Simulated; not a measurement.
An input meant for (HBe-mu-H)2 (Be2H4) (charge 0, singlet).

```yaml
crystal:
  periodic: [false, false, false]
  atoms:
    - {symbol: Be, position_ang: [-0.458084, 0.893730, 0.084094]}
    - {symbol: H, position_ang: [-1.064177, 2.083149, 0.199925]}
    - {symbol: H, position_ang: [-0.966664, -0.502425, 0.082388]}
    - {symbol: Be, position_ang: [0.457922, -0.893655, -0.085592]}
    - {symbol: H, position_ang: [1.064673, -2.083348, -0.195024]}
    - {symbol: H, position_ang: [0.966329, 0.502549, -0.085792]}
basis:
  gaussian: {orbitals: def2-SVP, fitting: {mean_field: def2-universal-jkfit}}
hamiltonian: {xc: {name: M06-2X}, dispersion: d3bj}
scf: {lower_state_search: full}
```

```sh
$ dft run in.yaml --threads 4 --pin off --events-out ev --progress --plain --max-ram 3916MiB
```

It prints (some lines left out):

```
Error: YAML parse error: error: line 12 column 19: hamiltonian.xc: no functional is named "M06-2X"; the names, which are not case-sensitive, are SVWN5, SPW92, PBE, PBE0, PBEsol, revPBE, revPBE0, RPBE, rPW86-PBE, HSE06, wPBEh, LC-wPBE, HISS, HF, BLYP, B3LYP, B3LYP5, BHLYP, CAM-B3LYP, r2SCAN, r2SCANh, r2SCAN0, r2SCAN50, B97, wB97, wB97X, wB97X-V, B97M-V, wB97M-V, B2PLYP, B2GP-PLYP, PBE0-DH, PBE-QIDH
10 | basis:
11 |   gaussian: {orbitals: def2-SVP, fitting: {mean_field: def2-universal-jkfit}}
12 | hamiltonian: {xc: {name: M06-2X}, dispersion: d3bj}
13 | scf: {lower_state_search: full}
```

Task: What is wrong with this run?

Result: The method's name isn't one that the program takes here. The program refused the input.

Time and hardware: the calculation behind this (6 atoms in its input) lasted 0.05 s of wall time on 4 threads of Arm Neoverse V2. The host was shared, so the time is rough. The program was a development build.
